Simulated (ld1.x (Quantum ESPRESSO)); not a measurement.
# Logarithmic derivatives: At (Z = 85), PAW

ld1.x (Quantum ESPRESSO) 7.5 input, shortened:

```
&input
   title='At', zed=85., rel=1, dft='PZ', iswitch=3,
   config='[Xe] 4f14 5d10 6s2 6p4.5'
 /
 &inputp
   pseudotype=3, lpaw=.true., tm=.true., lloc=-2, rcloc=1.15,
   nlcc=.true., new_core_ps=.true., rcore=0.80,
   which_augfun='BESSEL', rmatch_augfun=0.90
 /
6
5S  1  0   2.00   0.00  1.00  1.25  0.0
6S  2  0   2.00   0.00  1.00  1.25  0.0
5P  2  1   6.00   0.00  1.40  1.50  0.0
6P  3  1   4.50   0.00  1.40  1.50  0.0
5D  3  2  10.00   0.00  1.40  1.75  0.0
5D  3  2   0.00  -2.95  1.40  1.75  0.0
 &test
   configts(1)='5s2 5p6 5d10 6s2 6p4.5'
 /
```

The phase is arctan(r·u′/u) with u = r·R(r), unwrapped; energies in Ry, scanned from -16 to 5 Ry. A pole is an energy at which the radial function vanishes at the test radius. The pseudo phase is shifted by a multiple of π to meet the all-electron one at the reference energy, and phase errors are pseudo minus all-electron; the curves can meet again beyond the range given. Levels narrower than the energy grid can be missing from the lists of poles.

Q: For each channel, where are the poles, and over which energies does the pseudopotential scatter like the atom?

A:

```csv
channel,radius (bohr),reference energy (Ry),"poles, all-electron","poles, pseudo",unbroken range about the reference energy with phases within 0.05 rad,phase error 1 Ry above the reference energy (rad)
s,1.89,-1.75,"-14.01, 2.71","-14.01, 2.46",-14.0 to 4.9,-0.002
p,1.89,-0.78,-8.78,-8.78,the whole range,+0.001
d,1.89,-3.24,-2.63,-2.63,the whole range,-0.000
```

Phases in the p channel:

```csv
E (Ry),all-electron,pseudo
-16.00,1.424,1.425
-15.52,1.421,1.421
-15.04,1.418,1.418
-14.56,1.415,1.415
-14.08,1.411,1.411
-13.60,1.407,1.407
-13.12,1.402,1.403
-12.64,1.397,1.397
-12.16,1.391,1.391
-11.68,1.384,1.385
-11.20,1.376,1.376
-10.72,1.364,1.365
-10.24,1.347,1.347
-9.76,1.313,1.313
-9.28,1.167,1.168
-8.80,-1.552,-1.551
-8.32,-1.703,-1.703
-7.84,-1.740,-1.739
-7.36,-1.761,-1.761
-6.88,-1.778,-1.777
-6.40,-1.793,-1.793
-5.92,-1.809,-1.808
-5.44,-1.826,-1.825
-4.96,-1.845,-1.845
-4.48,-1.867,-1.867
-4.00,-1.893,-1.893
-3.52,-1.926,-1.925
-3.04,-1.967,-1.966
-2.56,-2.021,-2.021
-2.08,-2.096,-2.095
-1.60,-2.205,-2.205
-1.12,-2.375,-2.375
-0.64,-2.654,-2.654
-0.16,-3.090,-3.090
0.32,-3.591,-3.590
0.80,-3.969,-3.967
1.28,-4.202,-4.200
1.76,-4.346,-4.344
2.24,-4.442,-4.439
2.72,-4.508,-4.505
3.20,-4.558,-4.555
3.68,-4.597,-4.593
4.16,-4.628,-4.624
4.64,-4.654,-4.650
```

Timing: the run behind this took 3 s of wall time on one thread (processor not recorded).
